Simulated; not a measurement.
Nudged elastic band run: AlBCl2H3N

Input file:

```yaml
crystal:
  periodic: [false, false, false]
  atoms:
    - { symbol: "N", position_ang: [0.608969, 0.151064, 1.336435] }
    - { symbol: B, position_ang: [0.698204, -0.424694, 0.08451] }
    - { symbol: Al, position_ang: [-0.753064, -0.013097, -1.245437] }
    - { symbol: Cl, position_ang: [-0.924481, -0.702618, -3.201374] }
    - { symbol: Cl, position_ang: [-2.304768, 1.256757, -0.65452] }
    - { symbol: H, position_ang: [-0.158375, 0.786039, 1.6453] }
    - { symbol: H, position_ang: [1.305909, 0.00898, 2.098842] }
    - { symbol: H, position_ang: [1.619707, -1.119631, -0.119756] }
magnetization:
  spin_polarized: true
basis:
  gaussian: { orbitals: STO-3G }
hamiltonian:
  xc: r2scan
  dispersion: d4
neb:
  order_check: false
  images: 7
  f_tol: 0.05
  max_iterations: 29
  final_atoms:
    - { symbol: "N", position_ang: [0.71742142, -0.07690732, 1.06564142] }
    - { symbol: B, position_ang: [0.65770949, -1.18267403, -0.14282091] }
    - { symbol: Al, position_ang: [-0.67151271, -0.37118962, -1.35617312] }
    - { symbol: Cl, position_ang: [-1.60489638, -0.62575869, -3.21118965] }
    - { symbol: Cl, position_ang: [-1.15521148, 1.57037732, -0.45558768] }
    - { symbol: H, position_ang: [0.38298734, -0.4414655, 1.99776519] }
    - { symbol: H, position_ang: [0.07859775, 0.77500331, 0.79538041] }
    - { symbol: H, position_ang: [1.68700557, 0.29541452, 1.25098432] }
  initial_path:
    images:
      - { positions_ang: [[0.608969, 0.151064, 1.336435], [0.698204, -0.424694, 0.08451], [-0.753064, -0.013097, -1.245437], [-0.924481, -0.702618, -3.201374], [-2.304768, 1.256757, -0.65452], [-0.158375, 0.786039, 1.6453], [1.305909, 0.00898, 2.098842], [1.619707, -1.119631, -0.119756]] }
      - { positions_ang: [[0.68076885, 0.0802329, 1.34110265], [0.69267807, -0.47500764, 0.04688557], [-0.78061898, 0.01211728, -1.25953693], [-0.93821334, -0.69982539, -3.23859059], [-2.28253356, 1.35005417, -0.6309373], [-0.13308418, 0.53032325, 1.69608423], [1.22937499, 0.24393821, 1.89340448], [1.62372915, -1.0990328, 0.0955879]] }
      - { positions_ang: [[0.7525687, 0.0094018, 1.34577029], [0.68715214, -0.52532127, 0.00926113], [-0.80817395, 0.03733156, -1.27363686], [-0.95194569, -0.69703278, -3.27580718], [-2.26029912, 1.44335135, -0.6073546], [-0.10779337, 0.27460751, 1.74686846], [1.15284097, 0.47889642, 1.68796695], [1.62775131, -1.07843459, 0.31093181]] }
      - { positions_ang: [[0.82436855, -0.0614293, 1.35043794], [0.68162621, -0.57563491, -0.0283633], [-0.83572893, 0.06254584, -1.28773679], [-0.96567803, -0.69424017, -3.31302377], [-2.23806468, 1.53664852, -0.5837719], [-0.08250255, 0.01889176, 1.79765269], [1.07630696, 0.71385464, 1.48252943], [1.63177346, -1.05783639, 0.52627571]] }
      - { positions_ang: [[0.89616841, -0.1322604, 1.35510558], [0.67610028, -0.62594854, -0.06598773], [-0.86328391, 0.08776013, -1.30183672], [-0.97941038, -0.69144756, -3.35024036], [-2.21583024, 1.62994569, -0.5601892], [-0.05721174, -0.23682398, 1.84843691], [0.99977295, 0.94881285, 1.2770919], [1.63579562, -1.03723818, 0.74161961]] }
      - { positions_ang: [[0.85148166, -0.11842213, 1.28273954], [0.67150259, -0.76512991, -0.08519603], [-0.81534111, -0.02697731, -1.31542082], [-1.13578188, -0.67502534, -3.31547768], [-1.95067555, 1.6150536, -0.53403882], [0.05283803, -0.28798436, 1.88576898], [0.76947915, 0.90536046, 1.15666403], [1.64859811, -0.70407501, 0.86896079]] }
      - { positions_ang: [[0.80679491, -0.10458386, 1.2103735], [0.66690489, -0.90431129, -0.10440432], [-0.76739831, -0.14171475, -1.32900492], [-1.29215338, -0.65860312, -3.280715], [-1.68552086, 1.60016151, -0.50788844], [0.1628878, -0.33914474, 1.92310105], [0.53918535, 0.86190808, 1.03623616], [1.66140059, -0.37091183, 0.99630196]] }
      - { positions_ang: [[0.76210817, -0.09074559, 1.13800746], [0.66230719, -1.04349266, -0.12361261], [-0.71945551, -0.25645218, -1.34258902], [-1.44852488, -0.6421809, -3.24595232], [-1.42036617, 1.58526941, -0.48173806], [0.27293757, -0.39030512, 1.96043312], [0.30889155, 0.8184557, 0.91580828], [1.67420308, -0.03774865, 1.12364314]] }
      - { positions_ang: [[0.71742142, -0.07690732, 1.06564142], [0.65770949, -1.18267403, -0.14282091], [-0.67151271, -0.37118962, -1.35617312], [-1.60489638, -0.62575869, -3.21118965], [-1.15521148, 1.57037732, -0.45558768], [0.38298734, -0.4414655, 1.99776519], [0.07859775, 0.77500331, 0.79538041], [1.68700557, 0.29541452, 1.25098432]] }
```

Launched with:

```bash
$ dft run input.yaml --threads 1 --pin off --max-ram 2048MiB --backend cpu --events-out ev --progress --plain --runs-dir out
```

Output, in part (warnings, iteration lines, the closing report on the highest movable image, with atoms numbered from 0):

```
NEB end point (image 0): max|allowed force component| = 1.398e-2 eV/Å (the criterion of neb.relax_end_points is 1.000e-2)
NEB end point (image 8): max|allowed force component| = 1.814e-2 eV/Å (the criterion of neb.relax_end_points is 1.000e-2)
NEB iter   1: max|band force component| = 3.260e1 eV/Å  barrier→ = 8.6334 eV  barrier← = 3.3515 eV  Δτ_max = 0.2000 Å  (561 SCF iters)
NEB iter   2: max|band force component| = 1.001e1 eV/Å  barrier→ = 6.6311 eV  barrier← = 1.3492 eV  Δτ_max = 0.2000 Å  (271 SCF iters)
NEB iter   3: max|band force component| = 6.108e0 eV/Å  barrier→ = 6.5219 eV  barrier← = 1.2400 eV  Δτ_max = 0.2000 Å  (272 SCF iters)
NEB iter   4: max|band force component| = 3.230e0 eV/Å  barrier→ = 6.4497 eV  barrier← = 1.1678 eV  Δτ_max = 0.1995 Å  (274 SCF iters)
NEB iter   5: max|band force component| = 2.754e0 eV/Å  barrier→ = 6.3369 eV  barrier← = 1.0550 eV  Δτ_max = 0.2000 Å  (275 SCF iters)
NEB iter   6: max|band force component| = 2.029e0 eV/Å  barrier→ = 6.1922 eV  barrier← = 0.9103 eV  Δτ_max = 0.2000 Å  (269 SCF iters)
NEB iter   7: max|band force component| = 1.851e0 eV/Å  barrier→ = 5.6543 eV  barrier← = 0.3724 eV  Δτ_max = 0.2000 Å  (237 SCF iters)
NEB iter   8: max|band force component| = 1.625e0 eV/Å  barrier→ = 5.6572 eV  barrier← = 0.3753 eV  Δτ_max = 0.2000 Å  (335 SCF iters)
NEB iter   9: max|band force component| = 2.289e0 eV/Å  barrier→ = 5.6909 eV  barrier← = 0.4090 eV  Δτ_max = 0.1008 Å  (233 SCF iters)
NEB iter  10: max|band force component| = 1.395e0 eV/Å  barrier→ = 5.6972 eV  barrier← = 0.4152 eV  Δτ_max = 0.1015 Å  (261 SCF iters)
NEB iter  11: max|band force component| = 1.162e0 eV/Å  barrier→ = 5.6995 eV  barrier← = 0.4175 eV  Δτ_max = 0.1000 Å  (250 SCF iters)
NEB iter  12: max|band force component| = 7.829e-1 eV/Å  barrier→ = 5.6946 eV  barrier← = 0.4127 eV  Δτ_max = 0.1001 Å  (214 SCF iters)
NEB iter  13: max|band force component| = 4.746e-1 eV/Å  barrier→ = 5.6877 eV  barrier← = 0.4058 eV  CI = image 6  Δτ_max = 0.1006 Å  (253 SCF iters)
NEB iter  14: max|band force component| = 4.774e-1 eV/Å  barrier→ = 5.6897 eV  barrier← = 0.4078 eV  CI = image 6  Δτ_max = 0.1006 Å  (255 SCF iters)
NEB iter  15: max|band force component| = 3.205e-1 eV/Å  barrier→ = 5.6892 eV  barrier← = 0.4073 eV  CI = image 6  Δτ_max = 0.1000 Å  (207 SCF iters)
NEB iter  16: max|band force component| = 2.491e-1 eV/Å  barrier→ = 5.6895 eV  barrier← = 0.4075 eV  CI = image 6  Δτ_max = 0.1002 Å  (200 SCF iters)
NEB iter  17: max|band force component| = 3.445e-1 eV/Å  barrier→ = 5.6870 eV  barrier← = 0.4051 eV  CI = image 6  Δτ_max = 0.1002 Å  (242 SCF iters)
NEB iter  18: max|band force component| = 4.367e-1 eV/Å  barrier→ = 5.6867 eV  barrier← = 0.4047 eV  CI = image 6  Δτ_max = 0.1973 Å  (203 SCF iters)
NEB iter  19: max|band force component| = 5.120e-1 eV/Å  barrier→ = 5.6865 eV  barrier← = 0.4045 eV  CI = image 6  Δτ_max = 0.1972 Å  (186 SCF iters)
NEB iter  20: max|band force component| = 4.831e-1 eV/Å  barrier→ = 5.6864 eV  barrier← = 0.4045 eV  CI = image 6  Δτ_max = 0.1979 Å  (210 SCF iters)
NEB iter  21: max|band force component| = 5.423e-1 eV/Å  barrier→ = 5.6864 eV  barrier← = 0.4045 eV  CI = image 6  Δτ_max = 0.2000 Å  (217 SCF iters)
NEB iter  22: max|band force component| = 5.375e-1 eV/Å  barrier→ = 5.6864 eV  barrier← = 0.4045 eV  CI = image 6  Δτ_max = 0.1971 Å  (193 SCF iters)
NEB iter  23: max|band force component| = 6.199e-1 eV/Å  barrier→ = 5.6864 eV  barrier← = 0.4045 eV  CI = image 6  Δτ_max = 0.0987 Å  (188 SCF iters)
NEB iter  24: max|band force component| = 5.459e-1 eV/Å  barrier→ = 5.6864 eV  barrier← = 0.4045 eV  CI = image 6  Δτ_max = 0.0992 Å  (213 SCF iters)
NEB iter  25: max|band force component| = 4.579e-1 eV/Å  barrier→ = 5.6864 eV  barrier← = 0.4045 eV  CI = image 6  Δτ_max = 0.1977 Å  (208 SCF iters)
NEB iter  26: max|band force component| = 2.942e-1 eV/Å  barrier→ = 5.6864 eV  barrier← = 0.4045 eV  CI = image 6  Δτ_max = 0.1982 Å  (206 SCF iters)
NEB iter  27: max|band force component| = 2.095e-1 eV/Å  barrier→ = 5.6864 eV  barrier← = 0.4045 eV  CI = image 6  Δτ_max = 0.0536 Å  (205 SCF iters)
NEB iter  28: max|band force component| = 1.322e-1 eV/Å  barrier→ = 5.6864 eV  barrier← = 0.4045 eV  CI = image 6  Δτ_max = 0.0293 Å  (195 SCF iters)
NEB iter  29: max|band force component| = 4.596e-2 eV/Å  barrier→ = 5.6864 eV  barrier← = 0.4045 eV  CI = image 6  Δτ_max = 0.0000 Å  (447 SCF iters)
Total energy: -33474.86991825 eV, -1230.1787794139 hartree
Atom 0 at     0.851496    -0.254277     1.199933 Å, force    -0.000131    -0.000203    -0.000783 eV/Å
Atom 1 at    -0.491286    -0.637037     0.406212 Å, force    -0.000017    -0.000012     0.000268 eV/Å
Atom 2 at    -0.937146     0.221233    -1.295595 Å, force    -0.000001    -0.000047    -0.000218 eV/Å
Atom 3 at    -0.632898    -0.693278    -3.174846 Å, force     0.000060    -0.000050     0.000026 eV/Å
Atom 4 at    -2.344385     1.785575    -1.477115 Å, force    -0.000052     0.000138     0.000091 eV/Å
Atom 5 at     0.959341    -0.798990     2.103567 Å, force     0.000139    -0.000064     0.000172 eV/Å
Atom 6 at     0.927097     0.763443     1.504511 Å, force     0.000151    -0.000045    -0.000024 eV/Å
Atom 7 at     1.759883    -0.443869     0.677332 Å, force    -0.000148     0.000283     0.000468 eV/Å
Dipole moment:     1.544152    -0.105578     1.709929 e Å
```

It converged. The profile has 3 maxima (images 1, 4, 6) with wells between them (images 2, 5): this band takes more than one step, which may be the mechanism or a detour left from its start path. Neighbouring images differ by up to 5.7 eV, so the band resolves the path poorly. A vibrational analysis at the climbing image gives one clearly imaginary mode, 62i cm⁻¹: a first-order saddle point. Limits of this set-up: minimal basis.

Final band (atoms are numbered from 1 in the order of the input):

```
image  path coordinate (Å)  energy (kcal/mol)  B2–H8 (Å)  N1–H8 (Å)
    0                 0.00                0.0       1.17       2.18
    1                 2.43                0.8       1.17       2.17
    2                 4.86                0.2       1.17       2.18
    3                 7.30                0.3       1.17       2.17
    4                 9.73                0.8       1.17       2.17
    5                12.16                0.2       1.17       2.20
    6                14.59              131.1       2.28       1.06
    7                16.12              128.6       2.25       1.06
    8                17.64              121.8       2.28       1.06
```

Run time: 14 min on 1 thread of Intel(R) Xeon(R) Platinum 8375C CPU @ 2.90GHz (Ice Lake), on a shared host, peak memory 0.19 GiB.
